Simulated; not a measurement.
Results at the PBE0-D4/def2-TZVP geometry: HOMO–LUMO gap (B3LYP/def2-TZVPP) 6.22 eV; HOMO–LUMO gap (PBE0/def2-TZVPP) 6.73 eV; HOMO–LUMO gap (ωB97M-V/def2-TZVPP) 10.75 eV.

Each molecule was computed in one conformer, which needn't be the lowest.

Question: Which molecule gave them?
A. `C=C(C)C=S`
B. `OC(F)B(F)F`
C. `FCC[SeH]`
D. `CB[CH](F)[SbH2]`

Answer: C. The others give `CB[CH](F)[SbH2]`: 5.83, 6.25, 9.97; `C=C(C)C=S`: 3.43, 3.85, 8.15; `OC(F)B(F)F`: 8.16, 8.70, 13.06.

B3LYP here is the variant with VWN-RPA as its local correlation; programs differ in this.

Wall times of runs on species here: PBE0-D4/def2-TZVP vibrational analysis (4 runs), 83 s to 3 min each. They ran on 4 threads of Arm Neoverse V1 (where recorded). Some shared hosts; development build.
